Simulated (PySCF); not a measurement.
## Quadrupole couplings in SMILES [F][Ta+]1234([F])([F])([F])<-[cH]5[cH]->1[cH]->2[cH-]->3[cH]->45, C5H5F4Ta

Bonds: Ta1-C2 2.377 Å, Ta1-C3 2.386 Å, Ta1-C4 2.394 Å, Ta1-C5 2.391 Å, Ta1-C6 2.380 Å, Ta1-F12 1.819 Å, Ta1-F13 1.819 Å, Ta1-F14 1.820 Å, Ta1-F15 1.819 Å, C2-C3 1.411 Å, C2-C6 1.411 Å, C3-C4 1.409 Å, C4-C5 1.409 Å, C5-C6 1.410 Å. C2 carries H7; C3 carries H8; C4 carries H9; C5 carries H10; C6 carries H11.

Level of theory for the field gradients with picture change: PBE/pcSseg-1 (x2c-TZVPall-2c with s functions decontracted on Ta), two-component X2C with spin–orbit coupling (screened-nuclear two-electron part), no solvent, Gaussian nuclear model, GFN1-xTB geometry (PySCF 2.14.0).

Quadrupole moments (barn): 181Ta 3.17. Density functionals give field gradients at transition metals only roughly, most of all for d10 centres.

**Question.** Give Vzz, the asymmetry η and eQq/h.

**Answer.** 
| nucleus | atoms | Vzz (au) | η | eQq/h (MHz) |
| --- | --- | --- | --- | --- |
| 181Ta | Ta1 | 8.267 | 0.00 | 6157.3 |

**Question.** What do the heavy atoms' gradients become without picture change?

**Answer.** 
```
atoms  with picture change  without
  Ta1                8.267    8.928
```

Vzz in au. Without picture change the untransformed operator acts on decoupled orbitals, whose amplitude near the nucleus is too large.

Run time: the PySCF run behind this (15 atoms in its input) took 4.6 min of wall time on one thread of Arm Neoverse V2, with a peak memory of 1.7 GiB. The host was shared, so the time is rough.
